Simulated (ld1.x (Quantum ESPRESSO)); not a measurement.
**What one change does to a pseudopotential (Pu, TM semilocal)**

Pu (Z = 94), norm-conserving Troullier–Martins (semilocal form), made with ld1.x (Quantum ESPRESSO) 7.5 (PBEsol, scalar-relativistic). Core [Xe] 4f14 5d10, reference 5f5 6s2 6p6 6d0 7s0 7p0 (charge +3). Waves: 6s (bound): rc 2.15 bohr; 6p (bound): rc 1.60 bohr; 6d (bound, empty): rc 3.85 bohr; 5f (bound): rc 1.60 bohr. Local part: the f channel. Core correction: Bessel-smoothed model core inside 1.40 bohr.

Change: all radii but the core radius scaled by about 1.12 (s 2.40, p 1.78, d 4.30, f 1.78 bohr).

Cutoffs: the cutoffs (Ry, on a coarse ladder) from which the occupation-weighted sum of valence levels, in a spherical-Bessel basis at the reference potential, stays within 10 and 1 mRy of its value at 400 Ry; they do not see the model core or the augmentation charge, which bear on the density cutoff. Errors are all-electron minus pseudo energies relative to the spin-unpolarised reference configuration.

What does the change do?

The potential gets neither clearly harder nor softer (100 Ry and 120 Ry → 100 Ry and 110 Ry); the f channel sets the loose cutoff, while the largest relative change is in s, which becomes softer; the number of tests that count goes from 6 to 5; of the 5 tests that both files solve, the error grows in 4 and shrinks in 1 by more than 15 % and 0.3 meV (median size 1305.3 → 2990.5 meV); neither file shows a bound ghost at the reference potential, the only one tested. A semilocal file is local in each channel, so a ghost entry of none says nothing of the separable form that plane-wave codes build from it.

```csv
quantity,base,changed
"cutoff, loose",100 Ry,100 Ry
"cutoff, tight",120 Ry,110 Ry
loose cutoff by channel (10 mRy a level),"s 18 Ry, p 25 Ry, f 90 Ry","s 15 Ry, p 25 Ry, f 80 Ry"
bound ghosts,none,none
"tests counted (converged, no solver errors)",6 of 7,5 of 7
"error for 5f6 6s2 6p6 6d0 7s2 7p0, meV [ΔE -39.69 eV]",+1513,+3486
"error for 5f6 6s2 6p6 6d0 7s1 7p0, meV [ΔE -33.34 eV]",+995,+2281
"error for 5f6 6s2 6p6 6d0 7s0 7p0, meV [ΔE -21.69 eV]",-56,-40
"error for 5f5 6s2 6p6 6d0 7s2 7p0, meV [ΔE -32.50 eV]",+2869,+5967
"error for 5f6 6s2 6p6 6d0 7s1.5 7p0, meV [ΔE -37.15 eV]",+1305,+2990
```

Base: Tests not counted: 5f6 6s2 6p6 6d0 7s0 7p2 (solver errors, printed error -7.3 eV). Changed file: Tests not counted: 5f6 6s2 6p6 6d0 7s0 7p2 (solver errors, printed error -7.3 eV); 5f6 6s2 6p6 6d0.5 7s1.5 7p0 (pseudo-atom not self-consistent, printed error -1254 eV). These tests converged, but a pseudo level misses the all-electron one widely, so the file describes the atom poorly there or has found another state: 5f6 6s2 6p6 6d0 7s2 7p0: 5f by 1.8 eV; 5f6 6s2 6p6 6d0 7s0 7p0: empty 7s by 3.0 eV; 5f5 6s2 6p6 6d0 7s2 7p0: 5f by 2.9 eV; 5f6 6s2 6p6 6d0 7s1.5 7p0: 5f by 1.6 eV.

Timing: of two timed runs behind this, the shorter took 2.6 s of wall time and the longer 4.5 s, on one thread (processor not recorded).
